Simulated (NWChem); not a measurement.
# AlNH$_{6}$O; SMILES of its parts N.[OH][AlH2]

```xyz
9

Al    -0.7077     0.2663     0.0000
H     -1.5209     0.1684     1.3927
H     -1.5209     0.1684    -1.3927
O      0.8045     1.1803     0.0000
H      0.8350     2.1484     0.0000
N      0.4213    -1.4616     0.0000
H      0.3264    -2.0559    -0.8340
H      0.3264    -2.0559     0.8340
H      1.3684    -1.0465     0.0000
```
Atoms are numbered in this order, from 1.

All runs: NWChem. All runs use the structure optimised with PBE-D3(BJ)/def2-SVP. Total energies compare along this basis series because the functional is fixed.

```csv
level,basis functions,energy (Ha),highest occupied level (eV),orbital gap (eV),dipole (D),relative time
TPSS/pcseg-1,76,-376.0883,-5.78,5.32,3.91,1
TPSS/aug-pcseg-1,127,-376.1032,-5.95,4.73,3.90,4
TPSS/pcseg-2,178,-376.2011,-5.89,5.03,3.89,5
TPSS/def2-SVP,76,-375.9447,-5.61,5.53,4.08,1
```

Times are rough ratios from one shared machine.
